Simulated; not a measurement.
Results of a calculation; reference values are marked as such.
All-electron atom: Te2+ in [Kr] 4d10 5s2 5p2.

Level of theory: Dirac Kohn-Sham, PBE, spin-unpolarised, spherical densities, finite nucleus; open shells are shared between the two j in proportion to 2j + 1; Fermi nuclear charge, rms radius 4.7423 fm (a radial shooting solver on a logarithmic mesh with Libxc functionals).

Energy parts (eV):
part                       energy
total                 -184917.040
kinetic                195550.802
electron-nucleus      -448240.726
Hartree                 72548.087
exchange-correlation    -4775.204

Orbitals (lengths in bohr, moments of r in powers of bohr; r(90%) holds 90 % of the orbital's charge):
orbital      occ.  eigenvalue (eV)      <r^4>  r(90%)
1s1/2           2        -31624.22  2.872e-06  0.0500
2s1/2           2        -4864.632  0.0004916   0.185
2p1/2           2        -4559.140  0.0003149   0.165
2p3/2           4        -4284.650  0.0003752   0.173
3s1/2           2        -983.7655    0.02142   0.473
3p1/2           2        -858.1354    0.02054   0.470
3p3/2           4        -806.9738    0.02353   0.486
3d3/2           4        -585.3587    0.01947   0.464
3d5/2           6        -574.6606    0.02032   0.469
4s1/2           2        -183.6575     0.6452    1.10
4p1/2           2        -140.4742     0.8208    1.17
4p3/2           4        -130.7565     0.9450    1.22
4d3/2           4         -61.8311      2.040    1.47
4d5/2           6         -60.3570      2.146    1.49
5s1/2           2         -32.6966      28.67    2.86
5p1/2    0.666667         -23.0395      53.50    3.35
5p3/2     1.33333         -21.9685      61.24    3.46

The highest occupied level is 5p3/2 at -21.968 eV. The electron density at the nucleus is 2.28e+05 e/bohr^3. For comparison, the ionisation energy in NIST's Atomic Spectra Database is 27.84 eV (measured). In exact Kohn-Sham theory the highest level is minus the ionisation energy, but local and semilocal functionals leave it too shallow, through self-interaction and a potential that decays too fast; potentials with the right tail come closer. Summed over all electrons, <r^2> = 40.22 bohr^2, which gives a Langevin (diamagnetic) susceptibility term of -31.9 x 10^-6 cm^3/mol.

Beside tabulated values, note that spin-unpolarised runs miss the spin-polarisation part of the exchange energy of open shells.

Run time: the calculation behind this took 0.16 s of wall time on one thread (processor not recorded).
